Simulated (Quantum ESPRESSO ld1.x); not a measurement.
Values are calculated unless marked as measured or tabulated.
Species: the californium ion Cf81+. Configuration: [Ne] 3s2 3p5. Code: ld1.x of Quantum ESPRESSO 7.5. Model: Dirac Kohn-Sham, PBE, spin-unpolarised, spherical densities, point nucleus; open shells are shared between the two j in proportion to 2j + 1.

Spin-orbit splittings of the eigenvalues, e(l+1/2) - e(l-1/2), with zeta = 2 splitting/(2l+1) and mean radii in bohr:

shell,occ.,splitting (eV),zeta (eV),<r> j=l-1/2,<r> j=l+1/2
2p,6,5363,3575,0.04065,0.05146
3p,5,1445,963.5,0.1171,0.1337

The calculation behind this took 1 s (wall time) on one thread (processor not recorded).
